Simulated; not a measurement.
Gas-phase electronic energies from the program, PBE0-D4/def2-TZVP geometries. CBS: MP2 limit from def2 TZ/QZ plus the TZ coupled-cluster correction, frozen cores. Functionals use def2-TZVPP. B3LYP here is the variant with VWN-RPA as its local correlation; programs differ in this. HSE06 is defined as in plane-wave codes. Each species was taken in one conformer, which may not be the lowest.

`[SiH3][SiH]1BN1` + `[CH3][Al]([NH2])[OH]` → `N[SiH]1BN1` + `[CH3][Al]([OH])[SiH3]`  (redistribution)

| level | ΔE (kJ/mol) | difference from CCSD(T)/CBS |
| --- | --- | --- |
| LDA (SPW92) | 23.7 | -5.4 |
| BLYP-D4 | 31.4 | 2.3 |
| HSE06-D4 | 25.7 | -3.4 |
| CAM-B3LYP-D4 | 27.9 | -1.2 |
| ωB97M-V | 27.5 | -1.6 |
| PBE-QIDH | 26.2 | -2.9 |
| PBE0 | 25.0 | -4.1 |
| B3LYP | 28.5 | -0.6 |
| BHLYP | 26.9 | -2.2 |
| RPA@PBE/def2-TZVPP | 27.7 | -1.4 |
| MP2/def2-SVP | 35.0 | 5.9 |
| HF/def2-TZVPP | 24.0 | -5.1 |
| CCSD/def2-TZVPP | 27.7 | -1.4 |
| MP2/def2-QZVPP | 30.7 | 1.6 |
| SCS-MP2/def2-QZVPP | 29.6 | 0.5 |
| MP2/CBS(def2) | 30.9 | 1.8 |
| CCSD(T)/CBS | 29.1 | 0 |

What do rigid-rotor, harmonic-oscillator terms from PBE0-D4/def2-TZVP frequencies (298.15 K, 1 bar) make of the CCSD(T)/CBS value? (An estimate is asked.)

The calculation gave: ΔZPE = +0.6 kJ/mol, ΔH = +29.9 kJ/mol, ΔS = 5 J/(mol·K), ΔG = +28.6 kJ/mol. Modes under 50 cm⁻¹ make the entropy rough.

Largest T1 diagnostic among the species: 0.015.

At CCSD(T), def2-SVP lies +4.6 kJ/mol from the extrapolated value and def2-TZVPP −0.7 kJ/mol. In def2-TZVPP, CCSD(T) changes the Hartree–Fock value by +4.4 kJ/mol (the triples alone add +0.7 kJ/mol) and MP2 changes it by +6.3 kJ/mol. Leaving LDA and LC-ωPBE aside and taking each functional with its dispersion term where it has one, the values, not all of them listed here, spread over 5.8 kJ/mol, from ωB97X-V to BLYP-D4.

CCSD(T)/CBS has its own doubt, a few kJ/mol and more with outer-core shells, so smaller differences from it don't rank the levels.

Wall times of runs on species here (9 to 11 atoms): BLYP-D4/def2-TZVPP single point (4 runs), 2 to 3.2 s each; LC-wPBE/def2-TZVPP single point (3 runs), 2.3 to 4.1 s each; B3LYP-D4/def2-TZVPP single point (4 runs), 3.7 to 6.5 s each; wB97X-V/def2-TZVPP single point (4 runs), 7.5 to 13 s each; PBE0-D4/def2-TZVP relaxation (4 runs), 21 to 85 s each; PBE0-D4/def2-TZVP vibrational analysis (4 runs), 90 s to 3.1 min each. They ran on 2 threads of various Arm Neoverse and Intel Xeon processors (where recorded). Some hosts were shared with other jobs. The program was a development build.
